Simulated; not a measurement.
Abridged output of a molecular run:

```
Functional definition: HF
1393 factors; integrals over basis functions are off by at most 9.3e-4 eV
mean field evaluation 1: about -69444.7108 eV, gradient 2.5e1 eV
mean field evaluation 2: about -69444.9119 eV, gradient 2.6e1 eV
mean field evaluation 4: about -69447.1179 eV, gradient 4.0e0 eV
mean field evaluation 8: about -69447.1683 eV, gradient 3.2e-1 eV
mean field -69447.16907259 eV, -2552.1363904359 hartree, gradient 5.3e-6 eV, S^2 0.000000; 0 other end points of the search recorded, 0 dependent functions left out; unrestricted orbitals would lower it
16 core orbitals not correlated: weight in the atoms' cores, before any rotation towards them, 1.000 or more for the frozen orbitals, at most 0.000 for the correlated occupied ones
reference -69447.16907259 eV, -2552.1363904359 hartree; 17, 17 occupied and 203, 203 virtual orbitals, 1393 factors
second order -20.95845502 eV of doubles, -0.00000000 eV of singles
cycle   1  -21.25718682 eV  change   -3.0e-1 eV  update   1.2e-1
cycle   2  -21.93701266 eV  change   -6.8e-1 eV  update   3.7e-2
cycle   3  -22.07050382 eV  change   -1.3e-1 eV  update   2.1e-2
cycle   4  -22.05582388 eV  change    1.5e-2 eV  update   6.3e-3
cycle   5  -22.05588475 eV  change   -6.1e-5 eV  update   3.4e-3
cycle   6  -22.05628932 eV  change   -4.0e-4 eV  update   1.1e-3
cycle   7  -22.05626538 eV  change    2.4e-5 eV  update   4.5e-4
cycle   8  -22.05646075 eV  change   -2.0e-4 eV  update   1.5e-4
cycle   9  -22.05652127 eV  change   -6.1e-5 eV  update   6.7e-5
cycle  10  -22.05649799 eV  change    2.3e-5 eV  update   3.2e-5
perturbative correction -0.99835079 eV, -0.0366887147 hartree
Total energy: -69470.22392136 eV, -2552.9836405011 hartree
```

Its atoms:

Z-matrix (Å, degrees):
```
C
C 1 1.466
Ge 1 1.989 2 108.5
H 1 1.093 2 112.0 3 -116.8
H 1 1.090 2 112.1 3 117.8
S 2 1.616 1 126.3 3 -96.7
H 2 1.094 1 114.7 3 80.8
H 3 1.537 1 108.3 2 -174.5
H 3 1.533 1 108.3 2 65.2
H 3 1.536 1 109.2 2 -55.0
```

Question: Which basis set was used?
A. def2-SVP
B. cc-pV(D+d)Z
C. def2-TZVPPD
D. def2-TZVPP

Answer: D. It gives 236 functions.

Question: Write the keys of the input that set method, charge and spin (a neutral closed shell needs none for the last two).

Answer: 
```yaml
correlation: {method: ccsd_t}
```

Wall times of runs on this molecule (10 atoms): CCSD(T)/def2-SVP single point, 6 s; CCSD(T)/def2-TZVPP single point, 3.7 min. They ran on 4 threads of Arm Neoverse N1 (where recorded). Some hosts were shared with other jobs. The program was a development build.
